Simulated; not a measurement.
Reactions of CH$_{6}$BClOSi, SMILES `CB(Cl)O[SiH3]`.

Calculated with an electronic-structure code (gas phase, PBE0-D4/def2-TZVP geometries, no zero-point term in ΔE). CCSD(T)/CBS is the MP2 limit (def2-TZVPP, def2-QZVPP) plus CCSD(T) − MP2 in def2-TZVPP, frozen cores. This one scheme is used for every species, atoms too. Functionals use def2-TZVPP. Open shells (•) are unrestricted, without spin–orbit coupling. Spin–orbit coupling would lower the free atoms: a little for Cl. Bonds to Br, Se are less sure, by a few kJ/mol each and by 10 to 20 or more in all where they break to atoms, as the def2 sets lack core-valence functions. Scalar relativity is left out up to krypton. Each species was taken in one conformer, which may not be the lowest.

```
                                                            reaction  CCSD(T)/CBS(def2) (kcal/mol)
                     `CB(Cl)O[SiH3]` + CH₃NH₂ → `CNB(C)Cl` + silanol                           0.3
                         `CB(Cl)O[SiH3]` + BH₃ → `BB(C)Cl` + silanol                          36.0
                              `CB(Cl)O[SiH3]` → `C[B]O[SiH3]`• + Cl•                             ?
              `CB(Cl)O[SiH3]` + `OC[SeH]` → `C[Se]CO` + `[SiH3]OBCl`                             ?
   `CB(Cl)O[SiH3]` + `C=C(N)[SiH3]` → `[SiH3]OBCl` + `C=C([SiH3])NC`                          20.1
           `CB(Cl)O[SiH3]` + acetic acid → `CB(Cl)OC(C)=O` + silanol                           9.8
                      `CB(Cl)O[SiH3]` + HBr → `[SiH3]OB(Cl)Br` + CH₄                             ?
                         `CB(Cl)O[SiH3]` + NH₃ → `CB(N)Cl` + silanol                           3.4
`CB(Cl)O[SiH3]` + `O[SiH2][SiH3]` → `C[SiH](O)[SiH3]` + `[SiH3]OBCl`                           1.1
```

Question: Fill in the missing values. (An estimate is asked.)

Answer: Computed: `CB(Cl)O[SiH3]` → `C[B]O[SiH3]`• + Cl•: +126.2 kcal/mol; `CB(Cl)O[SiH3]` + `OC[SeH]` → `C[Se]CO` + `[SiH3]OBCl`: +10.8 kcal/mol; `CB(Cl)O[SiH3]` + HBr → `[SiH3]OB(Cl)Br` + CH₄: -15.6 kcal/mol.

Largest T1 diagnostic: 0.015, for `CC(=O)O`.

Wall-clock times of runs on species here (2 to 14 atoms): PBE0-D4/def2-TZVPP single point (21 runs), 0.25 to 5.5 s each on 2 to 4 threads, plus one NVIDIA H100 GPU for one of the runs; PBE0-D4/def2-TZVP vibrational analysis (18 runs), 1.7 s to 3.2 min each on 2 to 4 threads. They ran on various AMD EPYC and Arm Neoverse processors (where recorded). Some hosts and some GPUs were shared, so the times are rough. The program was a development build.
